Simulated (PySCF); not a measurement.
Basis-set dependence of population analyses: N-methylpyrrolidin-2-one

N-methylpyrrolidin-2-one, C5H9NO.
Atom-mapped SMILES: `[CH3:1][N:2]1[CH2:3][CH2:4][CH2:5][C:6]1=[O:7]` (hydrogens: H8, H9, H10 on C1; H11, H12 on C3; H13, H14 on C4; H15, H16 on C5)

PBE0 throughout (PySCF), one geometry, spherical d and f functions. The structure is a single PBE0-D3(BJ)/def2-SVP conformer in the gas phase; no vibrational or solvent corrections. The first 7 of 11 kinds of atom are listed.

Mulliken charges (e):

| basis | functions | C1 | N2 | C3 | C4 | C5 | C6 | O7 |
| --- | --- | --- | --- | --- | --- | --- | --- | --- |
| STO-3G | 44 | -0.149 | -0.240 | -0.059 | -0.145 | -0.171 | +0.222 | -0.249 |
| pcSseg-0 | 81 | -0.369 | -0.857 | -0.132 | -0.537 | -0.541 | +0.686 | -0.538 |
| 6-31G | 81 | -0.314 | -0.602 | -0.111 | -0.357 | -0.415 | +0.558 | -0.461 |
| 6-31G* | 116 | -0.390 | -0.439 | -0.164 | -0.370 | -0.452 | +0.586 | -0.488 |
| cc-pVDZ | 143 | +0.025 | -0.324 | +0.085 | -0.086 | -0.069 | +0.185 | -0.286 |
| def2-SVP | 143 | +0.064 | -0.421 | +0.140 | -0.101 | -0.077 | +0.177 | -0.272 |
| pcSseg-1 | 164 | -0.062 | -0.709 | +0.058 | -0.251 | -0.261 | +0.485 | -0.433 |
| aug-cc-pVDZ | 242 | +0.722 | -0.376 | +0.885 | +0.635 | +0.372 | +0.444 | -0.682 |
| 6-311+G(2d,p) | 243 | -0.370 | +0.088 | -0.264 | -0.307 | -0.300 | +0.355 | -0.537 |
| def2-TZVP | 271 | -0.323 | -0.035 | -0.153 | -0.214 | -0.159 | +0.147 | -0.370 |

IAO charges (e):

```json
{"basis": "STO-3G", "functions": "44", "C1": "-0.315", "N2": "-0.149", "C3": "-0.179", "C4": "-0.256", "C5": "-0.302", "C6": "+0.216", "O7": "-0.261"}
{"basis": "pcSseg-0", "functions": "81", "C1": "-0.319", "N2": "-0.180", "C3": "-0.164", "C4": "-0.279", "C5": "-0.332", "C6": "+0.373", "O7": "-0.461"}
{"basis": "6-31G", "functions": "81", "C1": "-0.341", "N2": "-0.170", "C3": "-0.171", "C4": "-0.272", "C5": "-0.323", "C6": "+0.376", "O7": "-0.475"}
{"basis": "6-31G*", "functions": "116", "C1": "-0.314", "N2": "-0.187", "C3": "-0.151", "C4": "-0.261", "C5": "-0.315", "C6": "+0.420", "O7": "-0.494"}
{"basis": "cc-pVDZ", "functions": "143", "C1": "-0.313", "N2": "-0.183", "C3": "-0.150", "C4": "-0.261", "C5": "-0.317", "C6": "+0.416", "O7": "-0.489"}
{"basis": "def2-SVP", "functions": "143", "C1": "-0.303", "N2": "-0.180", "C3": "-0.145", "C4": "-0.256", "C5": "-0.311", "C6": "+0.413", "O7": "-0.489"}
{"basis": "pcSseg-1", "functions": "164", "C1": "-0.311", "N2": "-0.188", "C3": "-0.150", "C4": "-0.261", "C5": "-0.314", "C6": "+0.420", "O7": "-0.502"}
{"basis": "aug-cc-pVDZ", "functions": "242", "C1": "-0.324", "N2": "-0.184", "C3": "-0.154", "C4": "-0.267", "C5": "-0.320", "C6": "+0.426", "O7": "-0.514"}
{"basis": "6-311+G(2d,p)", "functions": "243", "C1": "-0.326", "N2": "-0.186", "C3": "-0.155", "C4": "-0.268", "C5": "-0.321", "C6": "+0.428", "O7": "-0.515"}
{"basis": "def2-TZVP", "functions": "271", "C1": "-0.324", "N2": "-0.187", "C3": "-0.154", "C4": "-0.268", "C5": "-0.322", "C6": "+0.431", "O7": "-0.513"}
```

Hirshfeld charges (e):

| basis | functions | C1 | N2 | C3 | C4 | C5 | C6 | O7 |
| --- | --- | --- | --- | --- | --- | --- | --- | --- |
| STO-3G | 44 | +0.025 | -0.121 | +0.046 | -0.013 | -0.029 | +0.133 | -0.216 |
| pcSseg-0 | 81 | -0.058 | -0.034 | -0.009 | -0.057 | -0.068 | +0.161 | -0.291 |
| 6-31G | 81 | -0.050 | -0.054 | -0.007 | -0.054 | -0.062 | +0.158 | -0.308 |
| 6-31G* | 116 | -0.049 | -0.050 | -0.009 | -0.056 | -0.061 | +0.157 | -0.307 |
| cc-pVDZ | 143 | -0.060 | -0.034 | -0.015 | -0.063 | -0.074 | +0.158 | -0.290 |
| def2-SVP | 143 | -0.064 | -0.033 | -0.017 | -0.065 | -0.076 | +0.165 | -0.297 |
| pcSseg-1 | 164 | -0.064 | -0.046 | -0.017 | -0.067 | -0.076 | +0.165 | -0.301 |
| aug-cc-pVDZ | 242 | -0.068 | -0.057 | -0.024 | -0.075 | -0.084 | +0.161 | -0.299 |
| 6-311+G(2d,p) | 243 | -0.060 | -0.061 | -0.020 | -0.070 | -0.079 | +0.156 | -0.303 |
| def2-TZVP | 271 | -0.065 | -0.052 | -0.021 | -0.071 | -0.080 | +0.160 | -0.302 |

ESP-fitted charges (e):

```csv
basis,functions,C1,N2,C3,C4,C5,C6,O7
STO-3G,44,-0.506,+0.072,-0.283,-0.111,-0.336,+0.446,-0.388
pcSseg-0,81,-0.523,-0.078,-0.199,-0.170,-0.409,+0.703,-0.612
6-31G,81,-0.408,-0.059,-0.202,-0.118,-0.358,+0.621,-0.597
6-31G*,116,-0.486,+0.028,-0.178,-0.119,-0.319,+0.506,-0.529
cc-pVDZ,143,-0.435,+0.031,-0.139,-0.103,-0.281,+0.476,-0.515
def2-SVP,143,-0.423,+0.016,-0.141,-0.105,-0.293,+0.513,-0.539
pcSseg-1,164,-0.436,-0.012,-0.146,-0.097,-0.307,+0.549,-0.569
aug-cc-pVDZ,242,-0.524,+0.105,-0.236,-0.076,-0.339,+0.525,-0.575
"6-311+G(2d,p)",243,-0.559,+0.124,-0.243,-0.082,-0.339,+0.504,-0.570
def2-TZVP,271,-0.547,+0.115,-0.217,-0.086,-0.331,+0.502,-0.562
```

Which scheme is steadiest as the basis changes?

Largest range over the bases for any column: Hirshfeld 0.09 e, IAO 0.25 e, ESP-fitted 0.26 e, Mulliken 1.17 e. Hirshfeld charges move least and Mulliken charges most, counted in e. Without the minimal STO-3G basis the ranges are Hirshfeld 0.03, IAO 0.06, ESP-fitted 0.23, Mulliken 1.17 e.

How much do the charges still move between the two largest bases, 6-311+G(2d,p) and def2-TZVP?

At most, over all atoms: Mulliken 0.209 e, IAO 0.003 e, Hirshfeld 0.008 e, ESP-fitted 0.026 e.

What do the same runs give for the total energy, the frontier levels and the dipole moment?

```
        basis  energy (Eh)  HOMO (eV)  LUMO (eV)  μ (D)
       STO-3G    -321.4891      -3.71       4.39   2.61
     pcSseg-0    -324.8176      -6.85       1.00   3.93
        6-31G    -325.4693      -6.63       1.14   3.99
       6-31G*    -325.5659      -6.63       1.27   3.70
      cc-pVDZ    -325.5906      -6.68       1.16   3.61
     def2-SVP    -325.3373      -6.79       1.07   3.72
     pcSseg-1    -325.5342      -6.89       0.92   3.93
  aug-cc-pVDZ    -325.6119      -6.90      -0.23   3.98
6-311+G(2d,p)    -325.6640      -6.93       0.17   4.01
    def2-TZVP    -325.6905      -6.90       0.84   3.90
```

The dipole is fixed by the density alone, so its range of 1.40 D shows that the density itself changes with the basis, not only its division among atoms.

Run times: 10 timed runs behind this (inputs of 16 atoms) took 3.9 to 68 s of wall time each (median 26 s), on one thread (processor not recorded). Of these: PBE0/STO-3G NMR shielding, 3.9 s; PBE0/pcSseg-0 NMR shielding, 12 s; PBE0/def2-SVP NMR shielding, 25 s; PBE0/cc-pVDZ NMR shielding, 27 s; PBE0/6-311+G(2d,p) NMR shielding, 38 s; PBE0/def2-TZVP NMR shielding, 68 s. The times give a sense of scale, and aren't a controlled comparison.
